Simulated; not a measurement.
Q: Method: scalar-relativistic Kohn-Sham, PBE, spin-polarised, spherical densities, finite nucleus; open shells are filled with parallel spins first (spin-orbit coupling, left out, can overturn this in heavy ions); Fermi nuclear charge, rms radius of each element as measured or else 0.836 A^(1/3) + 0.57 fm; computed with a radial shooting solver on a logarithmic mesh with Libxc functionals. Response by self-consistent Sternheimer equations with the Hartree and adiabatic LDA kernel, the relativistic mass of each level held fixed and spin-orbit coupling left out. For heavy and open-shell atoms this level of theory can miss by tens of per cent. Rank Fr, Pb, Sb3+, Hf, S3+, Rh (NIST ground configurations) by static dipole polarisability, largest first.

A: Fr 327.1, Hf 99.03, Pb 70.32, Rh 54.51, Sb3+ 10.21, S3+ 5.227 bohr^3.

Run times: 6 timed runs behind this took 0.37 to 3.9 s of wall time each (median 1.4 s), on one thread (processor not recorded).
